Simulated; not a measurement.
The numbers below are computed, except where a source is named.
All-electron atom: neutral bohrium in [Rn] 5f14 6d6 7s1 (not the ground configuration).

Level of theory: non-relativistic Kohn-Sham, PBE, spin-polarised, spherical densities, point nucleus; open shells are filled with parallel spins first (spin-orbit coupling, left out, can overturn this in heavy ions); relativity is left out, which matters for an element this heavy (a radial shooting solver on a logarithmic mesh with Libxc functionals).

Energy parts (Ry):
part                        energy
total                  -73478.9383
kinetic                 73466.2927
electron-nucleus      -174312.4411
Hartree                 28483.8839
exchange-correlation    -1116.6738

Orbitals (lengths in bohr, moments of r in powers of bohr):
\begin{tabular}{lrrrrr}
orbital & occ. & eigenvalue (Ry) & <1/r> & <r^2> & <r^4> \\ \hline
1s up & 1 & -10103.64 & 106.4 & 0.0002662 & 1.782e-07 \\
1s down & 1 & -10103.64 & 106.4 & 0.0002662 & 1.782e-07 \\
2s up & 1 & -1806.793 & 25.40 & 0.004041 & 0.00002720 \\
2s down & 1 & -1806.784 & 25.40 & 0.004041 & 0.00002720 \\
2p up & 3 & -1756.919 & 25.46 & 0.002955 & 0.00001671 \\
2p down & 3 & -1756.912 & 25.46 & 0.002955 & 0.00001671 \\
3s up & 1 & -478.4924 & 10.14 & 0.02380 & 0.0008346 \\
3s down & 1 & -478.4894 & 10.14 & 0.02380 & 0.0008346 \\
3p up & 3 & -453.2559 & 10.11 & 0.02155 & 0.0007129 \\
3p down & 3 & -453.2531 & 10.11 & 0.02155 & 0.0007129 \\
3d up & 5 & -406.0821 & 10.08 & 0.01607 & 0.0004406 \\
3d down & 5 & -406.0771 & 10.08 & 0.01607 & 0.0004406 \\
4s up & 1 & -130.6846 & 4.733 & 0.1014 & 0.01445 \\
4s down & 1 & -130.6798 & 4.733 & 0.1014 & 0.01445 \\
4p up & 3 & -118.4075 & 4.666 & 0.1003 & 0.01440 \\
4p down & 3 & -118.4022 & 4.666 & 0.1003 & 0.01439 \\
4d up & 5 & -95.35150 & 4.538 & 0.09596 & 0.01383 \\
4d down & 5 & -95.34502 & 4.538 & 0.09596 & 0.01383 \\
4f up & 7 & -62.92842 & 4.350 & 0.08307 & 0.01158 \\
4f down & 7 & -62.92231 & 4.350 & 0.08307 & 0.01158 \\
5s up & 1 & -29.99287 & 2.302 & 0.3956 & 0.2170 \\
5s down & 1 & -29.98123 & 2.301 & 0.3956 & 0.2170 \\
5p up & 3 & -24.76527 & 2.217 & 0.4198 & 0.2484 \\
5p down & 3 & -24.75383 & 2.216 & 0.4198 & 0.2482 \\
5d up & 5 & -15.34141 & 2.031 & 0.4843 & 0.3457 \\
5d down & 5 & -15.32901 & 2.032 & 0.4839 & 0.3446 \\
6s up & 1 & -4.24899 & 0.9890 & 1.911 & 5.250 \\
6s down & 1 & -4.13157 & 0.9978 & 1.884 & 5.097 \\
5f up & 7 & -3.62189 & 1.644 & 0.7315 & 0.9386 \\
5f down & 7 & -3.59624 & 1.650 & 0.7237 & 0.9101 \\
6p up & 3 & -2.68929 & 0.8870 & 2.361 & 8.330 \\
6p down & 3 & -2.55028 & 0.8965 & 2.322 & 8.071 \\
6d up & 5 & -0.44742 & 0.6095 & 5.324 & 54.30 \\
7s up & 1 & -0.29923 & 0.3247 & 16.73 & 455.1 \\
6d down & 1 & -0.27675 & 0.6052 & 5.659 & 66.88 \\
7s down & 0 & -0.18225 & 0.3017 & 19.60 & 658.7 \\
\end{tabular}

The highest occupied level is 6d down at -3.765 eV. The density falls to 0.001 e/bohr^3 at r = 4.79 bohr.

Run time: the calculation behind this needed 0.62 s on one thread (processor not recorded).
